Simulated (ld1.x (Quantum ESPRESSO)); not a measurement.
# Building the PAW potential for Mg (revPBE, fully relativistic).

| Item | Value |
| --- | --- |
| Element | magnesium |
| Generator | ld1.x (Quantum ESPRESSO) 7.5 |
| Type | PAW |
| Functional | revPBE |
| Relativity | fully relativistic |
| Frozen core | [Ne] |
| Valence charge | 2 |
| Reference configuration | 3s2 3p0 |
| Partial waves | 3s (bound): rcut 1.65, rcutus 1.90 bohr; 3s channel at 2.2 Ry: rcut 1.65, rcutus 1.90 bohr; 3p (bound, empty): rcut 3.70, rcutus 4.00 bohr; 3p channel at 0.2 Ry: rcut 3.70, rcutus 4.00 bohr; 3d channel at 0.15 Ry: rcut 3.40, rcutus 3.60 bohr; 3d channel at 2.3 Ry: rcut 3.40, rcutus 3.60 bohr |
| Local potential | all-electron potential smoothed inside 2.15 bohr (lloc = -1) |
| Core correction | Bessel-smoothed model core, default radius (core density twice the valence density) |
| Augmentation charge | PSQ, inside the norm-conserving radii |

Open shells are filled in proportion to 2j + 1 (rel_dist='average').

All-electron outer shells of the reference configuration (revPBE, scalar-relativistic, ld1.x):

```csv
shell,level (eV),outermost node (bohr),outermost maximum (bohr)
2s,-79.96,0.18,0.54
2p,-46.60,–,0.48
3s,-4.68,0.90,2.59
3p,-1.34,0.96,3.46
```

Is a potential produced?

No. ld1.x (Quantum ESPRESSO) 7.5 stopped with "new_paw_hamiltonian: negative rho": the spherical valence density built from the smooth waves and the augmentation charge turned negative at some radius.

Timing: the calculation behind this lasted 0.17 s of wall time on one thread (processor not recorded).
